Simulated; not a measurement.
Reactions of H$_{4}$O$_{3}$Si, SMILES `O[SiH](O)O`.

Gas-phase electronic energies from the program, PBE0-D4/def2-TZVP geometries. CCSD(T)/CBS adds triple-zeta CCSD(T) − MP2 to the extrapolated MP2 energy (def2 sets, frozen cores). This one scheme is used for every species, atoms too. Open shells (•) are unrestricted, without spin–orbit coupling. One conformer a species, not always the lowest.

Question: Order these by ΔE at CCSD(T)/CBS, lowest first. (An estimate is asked.)
A. `O[SiH](O)O` + `O[SiH2]O` → `O[SiH2]O[SiH](O)O` + H₂O
B. `O[SiH](O)O` → H₂O + `O[Si]O`
C. `O[SiH](O)O` + `[CH3]`• → `O[Si](O)O`• + CH₄
D. `O[SiH](O)O` + H• → `[O][SiH](O)O`• + H₂
E. `O[SiH](O)O` + `BN(C)[SiH2]F` → `CN([SiH2]F)[SiH](O)O` + `BO`

Answer: C (-38.3 kJ/mol), A (-22.9 kJ/mol), E (+40.9 kJ/mol), D (+83.4 kJ/mol), B (+249.4 kJ/mol).

Largest T1 diagnostic: 0.015, for `[O][SiH](O)O`•.

Wall times of runs on species here: PBE0-D4/def2-TZVP vibrational analysis (10 runs), 0.15 s to 1.9 min each. They ran on 2 to 4 threads of Arm Neoverse V1 (where recorded). Some shared hosts; development build.
